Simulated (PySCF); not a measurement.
## How the method moves the HOMO and LUMO of `[F][GeH2][Br]`

BrFGeH2.
Geometry (PBE0-D3(BJ)/def2-SVP, Å), atoms numbered from 1 in this order:
```xyz
5
BrFGeH2 angstrom
F     -0.6274    1.3811   -0.2743
Ge     0.1485   -0.1637   -0.1275
Br     2.4094    0.2013   -0.1171
H     -0.2682   -0.7472    1.2246
H     -0.2195   -0.9701   -1.3751
```

Basis pcSseg-2 throughout (PySCF), one geometry. Isolated species at its PBE0-D3(BJ)/def2-SVP geometry, gas phase. The calculation is non-relativistic, for germanium and bromine too.

Q: How do the orbital energies, the gap and the dipole change with the method?

A: 
```json
{"method": "BLYP", "kind": "GGA", "HOMO (eV)": "-7.23", "LUMO (eV)": "-1.70", "gap (eV)": "5.53", "μ (D)": "2.07", "SCF cycles": "13"}
{"method": "B97-D", "kind": "GGA", "HOMO (eV)": "-7.37", "LUMO (eV)": "-1.71", "gap (eV)": "5.67", "μ (D)": "2.08", "SCF cycles": "14"}
{"method": "PBE", "kind": "GGA", "HOMO (eV)": "-7.39", "LUMO (eV)": "-1.72", "gap (eV)": "5.67", "μ (D)": "2.06", "SCF cycles": "13"}
{"method": "OPBE", "kind": "GGA", "HOMO (eV)": "-7.43", "LUMO (eV)": "-1.52", "gap (eV)": "5.90", "μ (D)": "2.05", "SCF cycles": "14"}
{"method": "KT2", "kind": "GGA", "HOMO (eV)": "-7.48", "LUMO (eV)": "-1.78", "gap (eV)": "5.70", "μ (D)": "2.06", "SCF cycles": "14"}
{"method": "BP86", "kind": "GGA", "HOMO (eV)": "-7.49", "LUMO (eV)": "-1.83", "gap (eV)": "5.66", "μ (D)": "2.07", "SCF cycles": "13"}
{"method": "KT3", "kind": "GGA", "HOMO (eV)": "-7.50", "LUMO (eV)": "-1.73", "gap (eV)": "5.77", "μ (D)": "2.05", "SCF cycles": "14"}
{"method": "LDA", "kind": "LDA", "HOMO (eV)": "-7.51", "LUMO (eV)": "-1.98", "gap (eV)": "5.54", "μ (D)": "2.16", "SCF cycles": "13"}
{"method": "B3LYP", "kind": "global hybrid", "HOMO (eV)": "-8.43", "LUMO (eV)": "-1.12", "gap (eV)": "7.31", "μ (D)": "2.20", "SCF cycles": "13"}
{"method": "B97-2", "kind": "global hybrid", "HOMO (eV)": "-8.43", "LUMO (eV)": "-0.85", "gap (eV)": "7.58", "μ (D)": "2.19", "SCF cycles": "12"}
{"method": "PBE0", "kind": "global hybrid", "HOMO (eV)": "-8.69", "LUMO (eV)": "-0.79", "gap (eV)": "7.90", "μ (D)": "2.21", "SCF cycles": "12"}
{"method": "mPW1PW91", "kind": "global hybrid", "HOMO (eV)": "-8.71", "LUMO (eV)": "-0.83", "gap (eV)": "7.89", "μ (D)": "2.21", "SCF cycles": "12"}
{"method": "BHandHLYP", "kind": "global hybrid", "HOMO (eV)": "-9.84", "LUMO (eV)": "0.09", "gap (eV)": "9.93", "μ (D)": "2.34", "SCF cycles": "11"}
{"method": "CAM-B3LYP", "kind": "range-separated hybrid", "HOMO (eV)": "-10.02", "LUMO (eV)": "0.15", "gap (eV)": "10.17", "μ (D)": "2.28", "SCF cycles": "12"}
{"method": "wB97X-D", "kind": "range-separated hybrid", "HOMO (eV)": "-10.54", "LUMO (eV)": "0.96", "gap (eV)": "11.49", "μ (D)": "2.23", "SCF cycles": "12"}
{"method": "LC-wPBE", "kind": "range-separated hybrid", "HOMO (eV)": "-11.41", "LUMO (eV)": "1.39", "gap (eV)": "12.80", "μ (D)": "2.29", "SCF cycles": "13"}
{"method": "HF", "kind": "Hartree–Fock", "HOMO (eV)": "-11.68", "LUMO (eV)": "2.45", "gap (eV)": "14.13", "μ (D)": "2.46", "SCF cycles": "10"}
```

The HOMO spans 4.45 eV, from BLYP down to HF, and the gap runs from 5.53 eV (BLYP) to 14.13 eV (HF). Over the methods BLYP (0 %), B97-D (0 %), PBE (0 %), OPBE (0 %), KT2 (0 %), BP86 (0 %), KT3 (0 %), LDA (0 %), B3LYP (20 %), B97-2 (21 %), PBE0 (25 %), mPW1PW91 (25 %), BHandHLYP (50 %), HF (100 %), a straight line through the gap against the share of exact exchange rises by 0.85 eV for each 10 % (correlation coefficient 0.999). The dipole ranges from 2.05 D (OPBE) to 2.46 D (HF). This basis has no diffuse functions.

The vertical ΔSCF ionisation energy at CAM-B3LYP/def2-SVPD is 11.21 eV; −ε(HOMO) comes closest to it with LC-wPBE (11.41 eV).

Run times: 18 timed runs behind this (inputs of 5 atoms) needed 10 to 29 s of wall time each (median 18 s), on one thread of Arm Neoverse V2. Of these: HF/pcSseg-2 NMR shielding, 10 s; PBE0/pcSseg-2 NMR shielding, 15 s; PBE/pcSseg-2 NMR shielding, 18 s; B97-D/pcSseg-2 NMR shielding, 19 s; wB97X-D/pcSseg-2 NMR shielding, 21 s; TDDFT CAM-B3LYP/def2-SVPD, 29 s. This isn't a like-for-like benchmark. The hosts were shared, so the times are rough.
